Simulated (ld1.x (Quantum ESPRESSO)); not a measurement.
## Logarithmic derivatives: Sn (Z = 50), RRKJ

tin (Sn), norm-conserving RRKJ (Kleinman–Bylander form), made with ld1.x (Quantum ESPRESSO) 7.5 (PBE, fully relativistic). Core [Ar] 3d10, reference 4s2 4p6 4d10 5s2 5p1 (charge +1). Waves: 4p (bound): rc 1.50 bohr; 4d (bound): rc 1.45 bohr; 4s (bound): rc 1.00 bohr. Local part: the s channel. Core correction: a·sin(br)/r model core inside 0.55 bohr. rho0 = 0.02.

Open shells are filled in proportion to 2j + 1 (rel_dist='average').

Occupied shells without a wave of their own: 5p, 5s. They enter only through the test configuration that unscreens the potential, and ld1.x also counts them in the model core charge.

The phase is arctan(r·u′/u) with u = r·R(r), unwrapped; energies in Ry, scanned from -12 to 5 Ry. A pole is an energy at which the radial function vanishes at the test radius. The pseudo phase is shifted by a multiple of π to meet the all-electron one at the reference energy, and phase errors are pseudo minus all-electron; the curves can meet again beyond the range given. Levels narrower than the energy grid can be missing from the lists of poles.

Q: For each channel, where are the poles, and over which energies does the pseudopotential scatter like the atom?

A:

```csv
channel,radius (bohr),reference energy (Ry),"poles, all-electron","poles, pseudo",unbroken range about the reference energy with phases within 0.05 rad,phase error 1 Ry above the reference energy (rad)
s,1.66,-10.42,-10.16,-10.16,below -1.5,-0.000
p1/2,1.66,-7.56,-7.14,-7.15,below -0.5,-0.001
p3/2,1.66,-7.00,-6.50,"-6.50, 4.27",below -1.2,-0.001
d3/2,1.66,-2.53,-1.41,-1.41,the whole range,+0.000
d5/2,1.66,-2.45,-1.29,-1.29,the whole range,+0.000
```

The potential misses its own reference levels by up to 0.6 eV. ld1.x takes every shell without a wave as core, so the model core holds the 5p, 5s electrons as well and exchange and correlation see them twice. This cancels in the reference configuration, but the file is broken for other ones, and its errors say nothing about a proper core correction.

Phases in the d3/2 channel:

| E (Ry) | all-electron | pseudo |
| --- | --- | --- |
| -12.00 | 1.383 | 1.383 |
| -11.76 | 1.380 | 1.380 |
| -11.52 | 1.378 | 1.378 |
| -11.28 | 1.375 | 1.375 |
| -11.04 | 1.373 | 1.373 |
| -10.80 | 1.370 | 1.370 |
| -10.56 | 1.367 | 1.367 |
| -10.32 | 1.364 | 1.364 |
| -10.08 | 1.360 | 1.360 |
| -9.84 | 1.357 | 1.357 |
| -9.60 | 1.353 | 1.353 |
| -9.36 | 1.350 | 1.350 |
| -9.12 | 1.346 | 1.346 |
| -8.88 | 1.341 | 1.341 |
| -8.64 | 1.337 | 1.337 |
| -8.40 | 1.332 | 1.332 |
| -8.16 | 1.327 | 1.327 |
| -7.92 | 1.321 | 1.321 |
| -7.68 | 1.315 | 1.315 |
| -7.44 | 1.308 | 1.308 |
| -7.20 | 1.301 | 1.301 |
| -6.96 | 1.293 | 1.293 |
| -6.72 | 1.284 | 1.284 |
| -6.48 | 1.275 | 1.275 |
| -6.24 | 1.264 | 1.264 |
| -6.00 | 1.251 | 1.251 |
| -5.76 | 1.237 | 1.237 |
| -5.52 | 1.220 | 1.220 |
| -5.28 | 1.201 | 1.201 |
| -5.04 | 1.177 | 1.177 |
| -4.80 | 1.147 | 1.147 |
| -4.56 | 1.110 | 1.110 |
| -4.32 | 1.060 | 1.061 |
| -4.08 | 0.992 | 0.992 |
| -3.84 | 0.891 | 0.891 |
| -3.60 | 0.730 | 0.730 |
| -3.36 | 0.453 | 0.453 |
| -3.12 | -0.016 | -0.016 |
| -2.88 | -0.582 | -0.582 |
| -2.64 | -0.989 | -0.989 |
| -2.40 | -1.224 | -1.224 |
| -2.16 | -1.363 | -1.363 |
| -1.92 | -1.454 | -1.454 |
| -1.68 | -1.518 | -1.518 |
| -1.44 | -1.566 | -1.565 |
| -1.20 | -1.603 | -1.603 |
| -0.96 | -1.634 | -1.634 |
| -0.72 | -1.661 | -1.660 |
| -0.48 | -1.684 | -1.683 |
| -0.24 | -1.705 | -1.704 |
| 0.00 | -1.724 | -1.724 |
| 0.24 | -1.742 | -1.742 |
| 0.48 | -1.760 | -1.760 |
| 0.72 | -1.778 | -1.777 |
| 0.96 | -1.796 | -1.795 |
| 1.20 | -1.814 | -1.812 |
| 1.44 | -1.833 | -1.831 |
| 1.68 | -1.852 | -1.850 |
| 1.92 | -1.873 | -1.871 |
| 2.16 | -1.895 | -1.893 |
| 2.40 | -1.920 | -1.917 |
| 2.64 | -1.947 | -1.943 |
| 2.88 | -1.977 | -1.973 |
| 3.12 | -2.012 | -2.006 |
| 3.36 | -2.051 | -2.044 |
| 3.60 | -2.097 | -2.088 |
| 3.84 | -2.151 | -2.140 |
| 4.08 | -2.215 | -2.201 |
| 4.32 | -2.293 | -2.275 |
| 4.56 | -2.389 | -2.365 |
| 4.80 | -2.507 | -2.475 |

Cost: the run behind this took 2.6 s (wall time) on one thread (processor not recorded).
